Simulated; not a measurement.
A nudged elastic band was laid between two geometries of C2H3FSi (7 atoms, charge 0, multiplicity 1).

Level of theory: RKS PBE0-D4/def2-SVP.

```yaml
movable_images: 7
climbing_image: yes
spring: 5.0 eV/Å²
optimiser: quadratic models (default)
start_path: through a guess of the saddle point
force_threshold: 0.03 eV/Å
iteration_limit: 60
end_points: relaxed
```

First end point:

```xyz
7
Properties=species:S:1:pos:R:3
F -0.433 -2.213 -0.352
C -0.210 -0.940 -0.108
C -0.558 -0.081 0.846
Si 0.492 0.695 -0.453
H -1.139 -0.071 1.770
H -0.082 1.603 -1.487
H 1.930 1.007 -0.215
```

Last end point:

```xyz
7
Properties=species:S:1:pos:R:3
F 0.329 -1.548 0.313
C 0.101 -0.257 0.032
C -1.091 0.265 0.377
Si 1.392 0.839 -0.824
H -1.861 -0.335 0.873
H -1.303 1.314 0.160
H 2.433 -0.279 -0.931
```

Question: Which bonds break or form, and what moves?

Answer: Bonds broken: C3–Si4, Si4–H6. Bonds formed: C3–H6.

Question: What energy profile does the band end with?

Answer: The forces met the threshold. The highest image is number 3 of 0 to 8, 2.02 eV above the first end and 1.70 eV above the last; the last end lies 0.31 eV above the first. A vibrational analysis at the climbing image gives one clearly imaginary mode, 979i cm⁻¹: a first-order saddle point. The orbitals stay closed-shell, which can raise the energy where a bond breaks towards radicals; this wasn't checked here.

```json
{"image": "0", "path coordinate (Å)": "0.00", "energy (eV)": "0.00", "C3–Si4 (Å)": "1.84", "Si4–H6 (Å)": "1.49", "C3–H6 (Å)": "2.92"}
{"image": "1", "path coordinate (Å)": "0.55", "energy (eV)": "0.33", "C3–Si4 (Å)": "1.84", "Si4–H6 (Å)": "1.47", "C3–H6 (Å)": "2.62"}
{"image": "2", "path coordinate (Å)": "1.09", "energy (eV)": "1.38", "C3–Si4 (Å)": "1.97", "Si4–H6 (Å)": "1.46", "C3–H6 (Å)": "2.20"}
{"image": "3", "path coordinate (Å)": "1.64", "energy (eV)": "2.02", "C3–Si4 (Å)": "2.18", "Si4–H6 (Å)": "1.54", "C3–H6 (Å)": "1.72"}
{"image": "4", "path coordinate (Å)": "2.24", "energy (eV)": "1.11", "C3–Si4 (Å)": "2.31", "Si4–H6 (Å)": "1.90", "C3–H6 (Å)": "1.17"}
{"image": "5", "path coordinate (Å)": "2.83", "energy (eV)": "0.68", "C3–Si4 (Å)": "2.44", "Si4–H6 (Å)": "2.27", "C3–H6 (Å)": "1.10"}
{"image": "6", "path coordinate (Å)": "3.43", "energy (eV)": "0.43", "C3–Si4 (Å)": "2.60", "Si4–H6 (Å)": "2.61", "C3–H6 (Å)": "1.09"}
{"image": "7", "path coordinate (Å)": "4.03", "energy (eV)": "0.33", "C3–Si4 (Å)": "2.77", "Si4–H6 (Å)": "2.85", "C3–H6 (Å)": "1.09"}
{"image": "8", "path coordinate (Å)": "4.63", "energy (eV)": "0.31", "C3–Si4 (Å)": "2.82", "Si4–H6 (Å)": "2.91", "C3–H6 (Å)": "1.09"}
```

Question: What is the geometry of the highest image?

Answer: 
```xyz
7
Properties=species:S:1:pos:R:3:forces:R:3
F -0.124 -2.210 -0.293 0.00 0.00 0.00
C -0.177 -0.907 -0.185 0.00 0.00 0.02
C -0.677 -0.008 0.582 -0.01 0.00 -0.03
Si 0.701 0.575 -1.008 -0.01 0.01 0.00
H -1.231 0.347 1.443 0.01 0.00 0.01
H -0.438 1.402 -0.382 0.01 -0.01 0.00
H 1.945 0.800 -0.158 0.00 0.00 0.00
```

Question: What are the harmonic wavenumbers there?

Answer: 979i, 312, 381, 484, 563, 627, 699, 741, 869, 918, 1139, 1885, 2058, 2092, 3349 cm⁻¹.

Time of the run: 3.4 min on 1 thread of Arm Neoverse V1, with other jobs on the host, peak memory 0.25 GiB.
